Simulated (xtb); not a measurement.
C2F3, charge +1, singlet, from a rough starting geometry (a state made from the parent by changing its charge); xtb with GFN2-xTB.

Input for xtb:
```
$ xtb mol.xyz --gfn 2 --chrg 1 --opt vtight --json

# file mol.xyz
5

F      1.12046760    -0.25146207     1.62934301
C      0.66421184    -0.21005056     0.54777020
C     -0.36804558     0.12697829    -0.31142130
F     -0.25625138     1.14344630    -1.08746007
F     -1.15230344    -0.73307417    -0.77149173
```

**Question.** Predict the main parts of the log of this xtb run.

**Answer.** 
```
   ID    Z sym.   atoms
    1    9 F      1, 4, 5
    2    6 C      2, 3

           -------------------------------------------------
          |                Calculation Setup                |
           -------------------------------------------------

           -------------------------------------------------
          |                 G F N 2 - x T B                 |
           -------------------------------------------------

          ...................................................
          :                      SETUP                      :
          :.................................................:
          :  # basis functions                  20          :
          :  # atomic orbitals                  20          :
          :  # shells                           10          :
          :  # electrons                        28          :
          :  max. iterations                   250          :
          :  Hamiltonian                  GFN2-xTB          :
          :  restarted?                      false          :
          :  GBSA solvation                  false          :
          :  PC potential                    false          :
          :  electronic temp.          300.0000000     K    :
          :  accuracy                    1.0000000          :
          :  -> integral cutoff          0.2500000E+02      :
          :  -> integral neglect         0.1000000E-07      :
          :  -> SCF convergence          0.1000000E-05 Eh   :
          :  -> wf. convergence          0.1000000E-03 e    :
          :  Broyden damping             0.4000000          :
          :  net charge                          1          :
          :  unpaired electrons                  0          :
          ...................................................

 iter      E             dE          RMSdq      gap      omega  full diag
   1    -17.8409669 -0.178410E+02  0.660E+00    1.85       0.0  T
   2    -17.8670842 -0.261173E-01  0.427E+00    1.22       1.0  T
   3    -17.8623331  0.475112E-02  0.243E+00    1.57       1.0  T
   4    -17.8715790 -0.924587E-02  0.865E-01    1.20       1.0  T
   5    -17.8754826 -0.390358E-02  0.161E-01    1.31       1.0  T
   6    -17.8755243 -0.417470E-04  0.552E-02    1.30       1.0  T
   7    -17.8755252 -0.901393E-06  0.720E-03    1.30       6.2  T
   8    -17.8755253 -0.832306E-07  0.235E-03    1.30      19.0  T
   9    -17.8755253  0.126764E-09  0.687E-04    1.30      65.1  T
  10    -17.8755253 -0.785274E-09  0.105E-04    1.30     426.8  T

   *** convergence criteria satisfied after 10 iterations ***

         :::::::::::::::::::::::::::::::::::::::::::::::::::::
         ::                     SUMMARY                     ::
         :::::::::::::::::::::::::::::::::::::::::::::::::::::
         :: total energy             -17.758256425854 Eh    ::
         :: gradient norm              0.137238314371 Eh/a0 ::
         :: HOMO-LUMO gap              1.301797395538 eV    ::
         ::.................................................::
         :: SCC energy               -17.875525212989 Eh    ::
         :: -> isotropic ES            0.189344779399 Eh    ::
         :: -> anisotropic ES          0.005742423975 Eh    ::
         :: -> anisotropic XC         -0.010338605332 Eh    ::
         :: -> dispersion             -0.001474091718 Eh    ::
         :: repulsion energy           0.117268787135 Eh    ::
         :: add. restraining           0.000000000000 Eh    ::
         :: total charge               1.000000000000 e     ::
         :::::::::::::::::::::::::::::::::::::::::::::::::::::

      -----------------------------------------------------------
     |                   =====================                   |
     |                        A N C O P T                        |
     |                   =====================                   |
     |               Approximate Normal Coordinate               |
[...]
 * total energy  :   -17.7643512 Eh     change       -0.3510952E-03 Eh
 * total energy  :   -17.7643862 Eh     change       -0.3496634E-04 Eh
 * total energy  :   -17.7644416 Eh     change       -0.5538760E-04 Eh
 * total energy  :   -17.7644690 Eh     change       -0.2738683E-04 Eh
 * total energy  :   -17.7644973 Eh     change       -0.2835954E-04 Eh
 * total energy  :   -17.7645080 Eh     change       -0.1070643E-04 Eh
 * total energy  :   -17.7645122 Eh     change       -0.4203838E-05 Eh
 * total energy  :   -17.7645132 Eh     change       -0.9979093E-06 Eh
 * total energy  :   -17.7645135 Eh     change       -0.3112299E-06 Eh
 * total energy  :   -17.7645137 Eh     change       -0.1809163E-06 Eh
 * total energy  :   -17.7645139 Eh     change       -0.1880877E-06 Eh
 * total energy  :   -17.7645139 Eh     change       -0.2739843E-07 Eh
   *** GEOMETRY OPTIMIZATION CONVERGED AFTER 15 ITERATIONS ***
         :: total energy             -17.764513940406 Eh    ::
[...]

    * Orbital Energies and Occupations

         #    Occupation            Energy/Eh            Energy/eV
      -------------------------------------------------------------
         1        2.0000           -1.2343084             -33.5872
         2        2.0000           -1.1738731             -31.9427
         3        2.0000           -1.1657834             -31.7226
         4        2.0000           -1.0412900             -28.3349
         5        2.0000           -0.9732410             -26.4832
         6        2.0000           -0.9496305             -25.8408
         7        2.0000           -0.9477153             -25.7886
         8        2.0000           -0.9262662             -25.2050
         9        2.0000           -0.9021786             -24.5495
        10        2.0000           -0.9013327             -24.5265
        11        2.0000           -0.8304392             -22.5974
        12        2.0000           -0.8254407             -22.4614
        13        2.0000           -0.8236162             -22.4117
        14        2.0000           -0.7621718             -20.7397 (HOMO)
        15                         -0.7189825             -19.5645 (LUMO)
        16                         -0.5868150             -15.9680
        17                         -0.2763621              -7.5202
        18                         -0.0460623              -1.2534
        19                         -0.0172837              -0.4703
        20                          0.4268510              11.6152
      -------------------------------------------------------------
                  HL-Gap            0.0431892 Eh            1.1752 eV
             Fermi-level           -0.7405771 Eh          -20.1521 eV

     #   Z          covCN         q      C6AA      α(0)
     1   9 F        0.785     0.234     7.589     3.254
     2   6 C        1.776     0.304    24.359     7.979
     3   6 C        2.550     0.405    20.231     7.352
     4   9 F        0.792     0.028     9.126     3.568
     5   9 F        0.792     0.028     9.126     3.568

 Mol. C6AA /au·bohr⁶  :        325.825937
 Mol. C8AA /au·bohr⁸  :       7445.011503
 Mol. α(0) /au        :         25.721279

Wiberg/Mayer (AO) data.
largest (>0.10) Wiberg bond orders for each atom

 ---------------------------------------------------------------------------
     #   Z sym  total        # sym  WBO       # sym  WBO       # sym  WBO
 ---------------------------------------------------------------------------
     1   9 F    1.778 --     2 C    1.599
     2   6 C    3.500 --     1 F    1.599     3 C    1.577     4 F    0.162
                             5 F    0.162
     3   6 C    3.894 --     2 C    1.577     4 F    1.111     5 F    1.111
     4   9 F    1.401 --     3 C    1.111     2 C    0.162
     5   9 F    1.401 --     3 C    1.111     2 C    0.162
 ---------------------------------------------------------------------------

Topologies differ in total number of bonds
Writing topology from bond orders to xtbtopo.mol

molecular dipole:
                 x           y           z       tot (Debye)
 q only:        0.537      -0.116       0.672
   full:        0.596      -0.114       0.856       2.668
molecular quadrupole (traceless):
                xx          xy          yy          xz          yz          zz
 q only:        0.181      -0.552      -2.056       3.315      -0.888       1.875
  q+dip:        0.662      -1.456      -2.814       2.900      -0.425       2.152
   full:        0.371      -0.808      -1.799       2.151      -0.406       1.428

optimized geometry written to: xtbopt.xyz

           -------------------------------------------------
          | TOTAL ENERGY              -17.764513940406 Eh   |
          | GRADIENT NORM               0.000054270032 Eh/α |
          | HOMO-LUMO GAP               1.175238240578 eV   |
           -------------------------------------------------

normal termination of xtb
```
